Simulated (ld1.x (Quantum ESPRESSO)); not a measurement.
# Cd: excitation energies, all-electron against ultrasoft

cadmium (Cd), ultrasoft, made with ld1.x (Quantum ESPRESSO) 7.5 (PBEsol, scalar-relativistic). Core [Kr] 4d10, reference 5s1.75 5p0.25. Waves: 5s (bound): rcut 2.25, rcutus 2.55 bohr; 5s channel at 3.85 Ry: rcut 2.25, rcutus 2.55 bohr; 5p (bound): rcut 2.30, rcutus 3.15 bohr; 5p channel at 4 Ry: rcut 2.30, rcutus 3.15 bohr; 5d channel at -0.1 Ry: rcut 2.25, rcutus 3.15 bohr. Local part: all-electron potential smoothed inside 2.80 bohr (lloc = -1). Core correction: none. Augmentation charge: PSQ, inside the norm-conserving radii.

Energies are relative to the spin-unpolarised reference configuration 5s1.75 5p0.25; without spin polarisation the order of configurations can differ from experiment. The frozen-core shift is the all-electron ΔE with the core orbitals held at their reference shape minus the fully relaxed ΔE.

Its overlap operator is not positive definite in a basis up to 400 Ry (lowest eigenvalue d -0.06), so the file is unfit for use: the generalised eigenproblem breaks down once the basis is large enough, and its test numbers describe a broken file.

```csv
valence configuration,charge,ΔE all-electron (eV),error AE − PS (meV),frozen-core shift (meV)
5s2 5p0,0,-1.149,+1.4,+2.3
5s1 5p0,+1,8.159,+19,n/a
5s1.5 5p0,+0.5,2.582,+2.4,n/a
5s1 5p1,0,3.580,+19,n/a
5s0 5p1,+1,14.008,+180,n/a
5s0 5p2,0,8.617,+158,n/a
```

ld1.x printed “convergence not achieved” for 4 of the counted tests; their residual had stalled under 1e-8, short of the target of 1e-14.

The ghost test of this file was not conclusive.

The calculation behind this took 4.5 s (wall time) on one thread (processor not recorded).
